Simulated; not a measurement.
Program: an electronic-structure code.

input.yaml

```yaml
crystal:
  periodic: [false, false, false]
  atoms:
    - { symbol: C, position_ang: [-0.908382, 2.404016, 1.015106] }
    - { symbol: O, position_ang: [0.091053, 1.504716, 1.483856] }
    - { symbol: Si, position_ang: [0.785133, 0.266304, 0.573787] }
    - { symbol: As, position_ang: [-0.760034, -1.540553, 0.092648] }
    - { symbol: C, position_ang: [0.476613, -2.476242, -1.218455] }
    - { symbol: H, position_ang: [-1.079667, 3.174088, 1.79516] }
    - { symbol: H, position_ang: [-0.60201, 2.925209, 0.077977] }
    - { symbol: H, position_ang: [-1.878828, 1.891354, 0.821132] }
    - { symbol: H, position_ang: [1.37551, 0.820011, -0.702719] }
    - { symbol: H, position_ang: [1.887092, -0.28051, 1.429129] }
    - { symbol: H, position_ang: [-1.4899, -0.700253, -0.985749] }
    - { symbol: H, position_ang: [1.23185, -3.04168, -0.639705] }
    - { symbol: H, position_ang: [-0.128819, -3.194719, -1.802874] }
    - { symbol: H, position_ang: [0.987189, -1.780941, -1.910593] }
basis:
  gaussian: { orbitals: def2-SVP }
hamiltonian:
  xc: blyp
neb:
  order_check: false
  images: 7
  f_tol: 0.05
  max_iterations: 8
  final_atoms:
    - { symbol: C, position_ang: [-0.92306965, 1.9590856, 1.38870343] }
    - { symbol: O, position_ang: [0.26225541, 1.1896448, 1.21211268] }
    - { symbol: Si, position_ang: [0.90467465, 0.73517735, -0.28145145] }
    - { symbol: As, position_ang: [-0.56509872, -0.77741119, -1.46990973] }
    - { symbol: C, position_ang: [-0.00159841, -2.4663213, -0.50417082] }
    - { symbol: H, position_ang: [-1.08865204, 2.10355899, 2.47622245] }
    - { symbol: H, position_ang: [-0.84505348, 2.96547298, 0.91525051] }
    - { symbol: H, position_ang: [-1.82156296, 1.45151039, 0.96747558] }
    - { symbol: H, position_ang: [1.12747465, 1.94332121, -1.15944233] }
    - { symbol: H, position_ang: [2.21990038, 0.1001094, 0.05569009] }
    - { symbol: H, position_ang: [0.48080723, -0.8866791, -2.60783964] }
    - { symbol: H, position_ang: [-0.46950393, -2.45738946, 0.49881872] }
    - { symbol: H, position_ang: [-0.38872632, -3.33647297, -1.06770716] }
    - { symbol: H, position_ang: [1.0949532, -2.55280669, -0.39505234] }
  initial_path: idpp
  relax_end_points: true
```

Launched with:

```bash
$ dft run input.yaml --threads 2 --pin off --max-ram 3072MiB --backend cpu --events-out ev --progress --plain --runs-dir out
```

Question: What does the program answer?

Answer: The input was rejected before any iteration.

```
Error: invalid value for `basis.gaussian`: such a run doesn't read neb.relax_end_points; remove what it names
```

Time and hardware: the BLYP/def2-SVP path search behind this (14 atoms in its input) lasted 0.03 s of wall time on 2 threads of Arm Neoverse V1. The host was shared with other jobs. The program was a development build.
